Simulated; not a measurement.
All-electron atom: Ra46+ in [Kr] 4d5.75 4f0.25 (fractional occupations, a model configuration).

Calculated with a radial shooting solver on a logarithmic mesh with Libxc functionals: scalar-relativistic Kohn-Sham, B86b exchange with PBE correlation, spin-unpolarised, spherical densities, finite nucleus; Fermi nuclear charge, rms radius 5.7211 fm.

Energy parts (hartree):
part                       energy
total                 -23536.5644
kinetic                27396.9809
electron-nucleus      -55644.0902
Hartree                 5057.9721
exchange-correlation    -347.4273

Orbitals (lengths in bohr, moments of r in powers of bohr; r(max) is where P^2 peaks; r(90%) holds 90 % of the orbital's charge):
[
 {"orbital": "1s", "occ.": "2", "eigenvalue (hartree)": "-3907.524", "r(max)": "0.008785", "<r^4>": "2.475e-07", "<r>": "0.01457", "r(90%)": "0.0269"},
 {"orbital": "2s", "occ.": "2", "eigenvalue (hartree)": "-784.2208", "r(max)": "0.05165", "<r^4>": "0.00003455", "<r>": "0.06119", "r(90%)": "0.0954"},
 {"orbital": "2p", "occ.": "6", "eigenvalue (hartree)": "-673.8463", "r(max)": "0.04363", "<r^4>": "0.00003016", "<r>": "0.05637", "r(90%)": "0.0921"},
 {"orbital": "3s", "occ.": "2", "eigenvalue (hartree)": "-253.4282", "r(max)": "0.1453", "<r^4>": "0.001175", "<r>": "0.1565", "r(90%)": "0.229"},
 {"orbital": "3p", "occ.": "6", "eigenvalue (hartree)": "-222.2411", "r(max)": "0.1468", "<r^4>": "0.001338", "<r>": "0.1592", "r(90%)": "0.238"},
 {"orbital": "3d", "occ.": "10", "eigenvalue (hartree)": "-193.8613", "r(max)": "0.1196", "<r^4>": "0.001006", "<r>": "0.1442", "r(90%)": "0.222"},
 {"orbital": "4s", "occ.": "2", "eigenvalue (hartree)": "-113.1312", "r(max)": "0.3120", "<r^4>": "0.01819", "<r>": "0.3188", "r(90%)": "0.452"},
 {"orbital": "4p", "occ.": "6", "eigenvalue (hartree)": "-101.8395", "r(max)": "0.3264", "<r^4>": "0.02224", "<r>": "0.3332", "r(90%)": "0.476"},
 {"orbital": "4d", "occ.": "5.75", "eigenvalue (hartree)": "-90.63769", "r(max)": "0.3215", "<r^4>": "0.02326", "<r>": "0.3322", "r(90%)": "0.484"},
 {"orbital": "4f", "occ.": "0.25", "eigenvalue (hartree)": "-80.15651", "r(max)": "0.2659", "<r^4>": "0.01758", "<r>": "0.3068", "r(90%)": "0.455"},
 {"orbital": "5s", "occ.": "0", "eigenvalue (hartree)": "-63.48208", "r(max)": "0.5670", "<r^4>": "0.1566", "<r>": "0.5537", "r(90%)": "0.767"},
 {"orbital": "5p", "occ.": "0", "eigenvalue (hartree)": "-58.46620", "r(max)": "0.5970", "<r^4>": "0.1917", "<r>": "0.5805", "r(90%)": "0.808"}
]

The highest occupied level is 4f at -2181.2 eV. The density falls to 0.001 e/bohr^3 at r = 0.92 bohr. The electron density at the nucleus is 4.849e+06 e/bohr^3 (large components only).

Time and hardware: the run behind this took 0.11 s of wall time on one thread (processor not recorded).
